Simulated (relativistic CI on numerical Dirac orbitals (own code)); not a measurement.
**Rf⁴⁴⁺: computed level list**

Method of calculation: Dirac-Coulomb-Breit CI, separate exchange-only KLI orbitals for each configuration, model QED, unscaled Slater integrals (own radial code, finite nucleus).

Configurations in the expansion (outside the closed core [Ar] 3d10 4s2): 4p6 4d10 4f14, 4p6 4d10 4f13 5s, 4p6 4d10 4f12 5s2, 4p6 4d10 4f13 5p, 4p6 4d10 4f12 5s 5p, 4p6 4d10 4f13 5d, 4p6 4d9 4f14 5s, 4p6 4d10 4f12 5p2, 4p6 4d10 4f12 5s 5d, 4p6 4d9 4f13 5s2, 4p6 4d10 4f13 5f, 4p6 4d10 4f12 5p 5d, 4p6 4d9 4f13 5s 5p, 4p6 4d9 4f14 5p, 4p6 4d10 4f13 6s, 4p6 4d10 4f13 5g, 4p6 4d10 4f12 5d2, 4p6 4d9 4f13 5p2, 4p6 4d9 4f13 5s 5d, 4p6 4d8 4f14 5s2, 4p6 4d10 4f13 6p, 4p6 4d9 4f14 5d, 4p5 4d10 4f13 5s2, 4p6 4d10 4f13 6d, 4p6 4d9 4f13 5p 5d, 4p5 4d10 4f14 5s, 4p6 4d8 4f14 5s 5p, 4p5 4d10 4f13 5s 5p, 4p6 4d10 4f13 6f, 4p6 4d9 4f14 5f, 4p6 4d10 4f13 7s, 4p6 4d9 4f13 5d2, 4p6 4d8 4f14 5p2, 4p6 4d8 4f14 5s 5d, 4p6 4d10 4f13 7p, 4p5 4d10 4f14 5p. Levels of other configurations are missing.

```csv
No.,Configuration,Term,J,E (10³ cm⁻¹),%,Next component (%)
1,4p6 4d10 4f14,1S,0,0.0,100,
2,4p6 4d10 4f13 5s,3F°,4,2514.9,100,
3,4p6 4d10 4f13 5s,1F°,3,2523.6,53,47 3F°
4,4p6 4d10 4f13 5s,3F°,2,2712.7,100,
5,4p6 4d10 4f13 5s,3F°,3,2720.1,53,47 1F°
6,4p6 4d10 4f13 5p,3D,3,3285.5,56,28 3F
7,4p6 4d10 4f13 5p,3G,4,3291.8,42,33 1G
8,4p6 4d10 4f13 5p,3G,3,3484.5,75,18 1F
9,4p6 4d10 4f13 5p,3F,2,3497.6,43,33 1D
10,4p6 4d10 4f13 5p,3G,5,4671.3,100,
11,4p6 4d10 4f13 5p,1D,2,4673.5,54,44 3D
12,4p6 4d10 4f13 5p,1F,3,4688.2,43,39 3D
13,4p6 4d10 4f13 5p,3F,4,4704.1,72,24 1G
14,4p6 4d10 4f13 5p,3D,1,4853.4,100,
15,4p6 4d10 4f13 5p,3G,4,4876.4,54,42 1G
16,4p6 4d10 4f13 5p,3F,2,4886.9,54,33 3D
17,4p6 4d10 4f13 5p,3F,3,4899.6,49,25 1F
18,4p6 4d10 4f12 5s2,3H,6,5118.5,93,7 1I
19,4p6 4d10 4f12 5s2,3F,4,5133.3,60,36 1G
20,4p6 4d10 4f12 5s2,1D,2,5190.8,53,27 3P
21,4p6 4d10 4f12 5s2,3P,0,5284.3,59,40 1S
22,4p6 4d10 4f12 5s2,3H,5,5309.9,100,
23,4p6 4d10 4f12 5s2,1G,4,5328.7,37,36 3F
24,4p6 4d10 4f12 5s2,3F,3,5333.9,99,
25,4p6 4d10 4f12 5s2,3P,2,5385.0,57,40 3F
26,4p6 4d10 4f12 5s2,1I,6,5398.2,93,7 3H
27,4p6 4d10 4f12 5s2,3P,1,5419.8,99,
28,4p6 4d10 4f12 5s2,3H,4,5517.6,70,26 1G
29,4p6 4d10 4f12 5s2,1D,2,5567.7,44,40 3F
30,4p6 4d10 4f12 5s2,1S,0,5689.6,59,40 3P
31,4f12(3H) 5s<4H> 5p,5G°,6,5802.0,39,20 5H°
32,4f12(1G) 5s<2G> 5p,3G°,4,5818.3,22,19 5D°
33,4p6 4d10 4f13 5d,3P°,2,5824.3,63,28 3D°
34,4p6 4d10 4f13 5d,3H°,5,5847.0,50,40 1H°
35,4f12(3H) 5s<4H> 5p,3I°,7,5856.5,45,27 5H°
36,4p6 4d10 4f12 5s 5p,3H°,6,5860.5,26,24 3I°
37,4p6 4d10 4f13 5d,3F°,3,5861.0,42,39 3D°
38,4f12(3H) 5s<2H> 5p,3G°,5,5862.6,39,21 3H°
39,4p6 4d10 4f13 5d,3G°,4,5871.6,45,25 3F°
40,4f12(3F) 5s<4F> 5p,3G°,5,5872.1,38,17 5F°
41,4p6 4d10 4f12 5s 5p,3F°,4,5875.0,25,20 1G°
42,4f12(3F) 5s<2F> 5p,3F°,3,5875.1,24,23 3D°
43,4f12(1D) 5s<2D> 5p,3D°,2,5876.8,27,26 3F°
44,4f12(1D) 5s<2D> 5p,3D°,1,5929.2,42,19 3P°
45,4f12(1D) 5s<2D> 5p,3F°,3,5931.0,27,26 3D°
46,4f12(1D) 5s<2D> 5p,3F°,2,5931.8,25,21 1D°
47,4f12(1S) 5s<2S> 5p,3P°,0,5970.4,59,36 5D°
48,4f12(3H) 5s<4H> 5p,5I°,5,5997.9,27,20 5H°
49,4f12(1G) 5s<2G> 5p,3G°,4,6014.0,24,15 3H°
50,4f12(3F) 5s<4F> 5p,5G°,3,6019.8,28,24 5F°
51,4f12(1S) 5s<2S> 5p,3P°,1,6023.6,38,21 5D°
52,4p6 4d10 4f13 5d,3H°,4,6042.7,86,11 1G°
53,4p6 4d10 4f13 5d,3D°,1,6045.8,44,44 3P°
54,4f12(3H) 5s<4H> 5p,5I°,6,6050.2,31,28 3I°
55,4f12(3H) 5s<4H> 5p,3H°,5,6052.5,26,21 3I°
56,4p6 4d10 4f13 5d,3F°,2,6053.4,58,26 1D°
57,4p6 4d10 4f12 5s 5p,3G°,4,6059.6,27,20 3H°
58,4f12(3F) 5s<4F> 5p,5F°,2,6062.5,24,21 3D°
59,4f12(3F) 5s<4F> 5p,3G°,5,6071.2,28,21 3H°
60,4p6 4d10 4f12 5s 5p,1G°,4,6072.1,20,20 3F°
61,4p6 4d10 4f13 5d,3G°,3,6073.5,62,16 1F°
62,4f12(3F) 5s<2F> 5p,3F°,3,6076.6,24,23 3G°
63,4f12(3F) 5s<4F> 5p,5G°,4,6077.7,30,25 3F°
64,4f12(3F) 5s<2F> 5p,3G°,3,6079.6,27,18 3F°
65,4f12(1I) 5s<2I> 5p,3K°,6,6086.5,28,25 4p6 4d10 4f13 5d 3H°
66,4f12(3F) 5s<2F> 5p,3F°,2,6086.8,24,18 3D°
67,4p6 4d10 4f13 5d,3H°,6,6092.5,75,12 4p6 4d10 4f12 5s 5p 3K°
68,4p6 4d10 4f13 5d,1D°,2,6098.0,49,19 3P°
69,4f12(3P) 5s<4P> 5p,5D°,1,6100.6,41,29 5P°
70,4p6 4d10 4f13 5d,1F°,3,6118.3,42,41 3D°
```

Energies count from the lowest computed level; ° marks odd parity. Percentages are summed over parent terms; the parents shown are those of the largest component, closed shells are left out there, and <> holds an intermediate term.

The mean weight of the leading LS term, summed over parents, in these 70 levels is 51 %, and that of the leading jj configuration (from the same eigenvectors) 97 %, so jj coupling describes them better and the LS labels are nominal.

At this charge energies of transitions that change n are usually good to better than 1 %, and those within a shell (Δn = 0) to a few per cent.

LS names give the leading component of a level, which can be under half, so a name can repeat, a term be missing and a line seem to break the LS rules.

Cost: the run behind this took 6.8 s of wall time on one thread (processor not recorded).
